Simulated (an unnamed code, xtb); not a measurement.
**Two structures of C2HBeLi**

Structure X is `[Li][Be][C]#C`, a singlet and structure Y is a triplet given by its coordinates. Both are isolated molecules in the gas phase, relaxed with r2SCAN-D4/def2-SVP.

X (Å):

```xyz
5

C     0.0000    0.0000   -0.4484
C     0.0000    0.0000   -1.6778
Be    0.0000    0.0000    1.2284
Li    0.0000    0.0000    3.6522
H     0.0000    0.0000   -2.7544
```

Y (Å):

```xyz
5

C    -2.3868    1.4926    1.1564
C    -1.8677    0.7003    0.2711
Be   -3.4355    1.2134   -0.2466
Li   -3.7901    2.6298    1.8439
H    -0.9966    0.0926    0.0111
```

Close contacts (Å): C1–C2 1.30, C1–Be3 1.77, C1–Li4 1.93, C2–Be3 1.73, Be3–Li4 2.55, C2–H5 1.09.

**Question.** Estimate E(Y) − E(X) at the level CCSD(T)/def2-TZVPP.

**Answer.** Calculated at CCSD(T)/def2-TZVPP: E(Y) − E(X) = +100.9 kJ/mol, so structure X lies lower.

How the difference moves with the method:

| level | geometry | E(Y) − E(X) (kJ/mol) | departure from the last row (kJ/mol) | job, with rough time for the two |
| --- | --- | --- | --- | --- |
| r2SCAN-D4/def2-SVP | r2SCAN-D4/def2-SVP | +35.1 | −65.8 | optimisation, 34 s |
| HF/def2-TZVPP | r2SCAN-D4/def2-SVP | +65.0 | −35.9 | part of the CCSD(T) run |
| MP2/def2-TZVPP | r2SCAN-D4/def2-SVP | +89.7 | −11.2 | part of the CCSD(T) run |
| CCSD(T)/def2-TZVPP | r2SCAN-D4/def2-SVP | +100.9 |  | single point, 41 s |

None of the levels shown reverses the order. The largest departure from CCSD(T)/def2-TZVPP is that of r2SCAN-D4/def2-SVP, 65.8 kJ/mol. Levels run at GFN2-xTB geometries aren't shown. The triplet state of Y needn't be its ground state.

With harmonic frequencies from r2SCAN-D4/def2-SVP (ideal gas, rigid rotor, one conformer each, 298.15 K, 1 atm): the zero-point term adds −0.9 kJ/mol; ΔH is +98.0 and ΔG +95.4 kJ/mol.

Open shells are spin-unrestricted. The correlated steps freeze 2 core orbitals; the last core shell of Be and Li is correlated, in a basis made for valence electrons. ΔG holds the spin degeneracy. Run with the unnamed code; the last row on 1 thread of Arm Neoverse V2 on a shared host.

Timing: 10 timed runs behind this (inputs of 5 atoms), on one thread of Arm Neoverse V2. The machines were shared, and the unnamed code was a development build.
